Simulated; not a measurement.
The numbers below are computed, except where a source is named.
Species: Bk LXIV. Configuration: [Ar] 3d10 4s2 4p4. Level of theory: Dirac Kohn-Sham, PBE, spin-unpolarised, spherical densities, point nucleus; open shells are shared between the two j in proportion to 2j + 1 (a radial shooting solver on a logarithmic mesh with Libxc functionals).

Unscreened Slater integrals over Kohn-Sham orbitals (hartree). Large and small components are both included.

\begin{tabular}{lr}
integral & value \\ \hline
F0(4p3/2,4p3/2) & 3.1244 \\
F2(4p3/2,4p3/2) & 1.6026 \\
F0(4p3/2,4p1/2) & 3.2658 \\
G2(4p3/2,4p1/2) & 1.5565 \\
F0(4p3/2,4s1/2) & 3.2350 \\
G1(4p3/2,4s1/2) & 2.0940 \\
F0(4p3/2,3d5/2) & 3.9538 \\
F2(4p3/2,3d5/2) & 1.1692 \\
G1(4p3/2,3d5/2) & 0.37088 \\
G3(4p3/2,3d5/2) & 0.38004 \\
F0(4p1/2,4p1/2) & 3.4418 \\
F0(4p1/2,4s1/2) & 3.4015 \\
G1(4p1/2,4s1/2) & 2.2287 \\
F0(4p1/2,3d5/2) & 4.2701 \\
G3(4p1/2,3d5/2) & 0.44317 \\
F0(4s1/2,4s1/2) & 3.3666 \\
F0(4s1/2,3d5/2) & 4.1806 \\
G2(4s1/2,3d5/2) & 0.42093 \\
F0(3d5/2,3d5/2) & 7.0593 \\
F2(3d5/2,3d5/2) & 3.6361 \\
F4(3d5/2,3d5/2) & 2.3488 \\
\end{tabular}

The calculation behind this needed 0.08 s of wall time on one thread (processor not recorded).
